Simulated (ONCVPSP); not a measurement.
# Cutoff test, protactinium, ONCV

- Element: Pa (Z = 91)
- Generator: ONCVPSP 4.0.1
- Type: optimised norm-conserving Vanderbilt (ONCV)
- Functional: PBEsol
- Relativity: fully relativistic
- Frozen core: [Xe] 4f14 5d10
- Valence charge: 13
- Reference configuration: 5f2 6s2 6p6 (charge +3)
- Partial waves: 6s: rc 2.40 bohr, ncon 4, nbas 7, qcut 6.4 1/bohr, 2 projectors, debl 2 Ha; 6p: rc 2.50 bohr, ncon 4, nbas 7, qcut 5.8 1/bohr, 2 projectors, debl 1 Ha; d scattering state at 0.43 Ha: rc 2.55 bohr, ncon 4, nbas 7, qcut 3.4 1/bohr, 2 projectors, debl 3.8 Ha; 5f: rc 1.95 bohr, ncon 3, nbas 7, qcut 7.3 1/bohr, 2 projectors, debl 1.8 Ha
- Local potential: polynomial inside 1.75 bohr (lpopt 2, dvloc0 0 Ha)
- Core correction: polynomial model core, fcfact 0.35

Open shells are filled in proportion to 2j + 1.

In the s channel the program set the typed energies aside and used -2.486, 0.050 Ha. In the p channel the program set the typed energies aside and used -1.546, 0.250 Ha (j = l + 1/2; the other j can differ). In the d channel the program set the typed energies aside and used 0.050, 3.850 Ha (j = l + 1/2; the other j can differ).

Question: For each optimised wave give the share of its norm inside rc, the residual kinetic energy above qcut (Ha) and the cutoffs (Ha) for errors of 10, 1, 0.1 and 0.01 mHa per electron.

Answer:

| wave | norm inside rc | residual KE | 10 mHa | 1 mHa | 0.1 mHa | 0.01 mHa |
| --- | --- | --- | --- | --- | --- | --- |
| 6s | 0.957 | 7.4e-08 | 9.2 | 12.2 | 14.6 | 16.5 |
| s projector 2 | 0.097 | 8.6e-08 | 8.7 | 12.1 | 14.7 | 16.8 |
| 6p j=3/2 | 0.849 | 2.7e-07 | 7.1 | 10.4 | 12.7 | 14.3 |
| p projector 2 j=3/2 | 0.083 | 1.5e-06 | 6.7 | 10.8 | 13.3 | 15.3 |
| 6p j=1/2 | 0.924 | 2.6e-07 | 4.1 | 9.5 | 12.3 | 14.1 |
| p projector 2 j=1/2 | 0.113 | 3.0e-06 | 4.3 | 10.7 | 13.5 | 15.8 |
| d projector 1 j=5/2 | 0.083 | 1.7e-04 | 3.4 | 4.5 | 9.9 | 26.1 |
| d projector 2 j=5/2 | 0.086 | 1.4e-01 | 7.9 | 12.1 | 32.6 | 37.9 |
| d projector 1 j=3/2 | 0.560 | 1.4e-04 | 3.6 | 4.8 | 6.8 | 23.5 |
| d projector 2 j=3/2 | 0.088 | 1.7e-01 | 7.7 | 11.6 | 30.7 | 36.9 |
| 5f j=7/2 | 0.785 | 1.3e-04 | 20.5 | 23.8 | 28.1 | 81.8 |
| f projector 2 j=7/2 | 0.080 | 3.5e-04 | 20.8 | 25.1 | 37.6 | 75.6 |
| 5f j=5/2 | 0.801 | 1.4e-04 | 20.7 | 23.9 | 29.2 | 83.5 |
| f projector 2 j=5/2 | 0.081 | 3.9e-04 | 20.9 | 25.2 | 39.4 | 76.7 |

The occupied waves need 24 Ha and 29 Ha for 1 and 0.1 mHa. 2 of 4 tests not solved or not reliable.

Run time: the ONCVPSP run behind this took 7.4 s of wall time on one thread (processor not recorded).
